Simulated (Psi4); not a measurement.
Cl₂CrO₂, singlet, geometry from GFN2-xTB (such geometries of metal compounds can be far from the true shape).

Here is a job for Psi4.
```
memory 2 GB

molecule {
0 1
  Cr    0.36161990   -0.06306063    0.11655214
  O     1.44045237   -0.59234025   -0.86408389
  O     0.79045337    0.20330658    1.58311746
  Cl   -0.38616068    1.66825371   -0.64495912
  Cl   -1.17419951   -1.39615227    0.14204619
}

set basis pcseg-1

energy('b3lyp')
print_variables()
```

Q: What is the computed nuclear repulsion energy (B3LYP/pcseg-1 (Psi4 1.11))?

A: 501.7588 Eh

Q: Estimate the total energy that B3LYP/pcseg-1 returns for this input.

A: -2115.2640 Eh

Q: Give the dipole moment at the level B3LYP/pcseg-1.

A: 1.16 D

Q: Predict the number of basis functions from B3LYP/pcseg-1.

A: 95
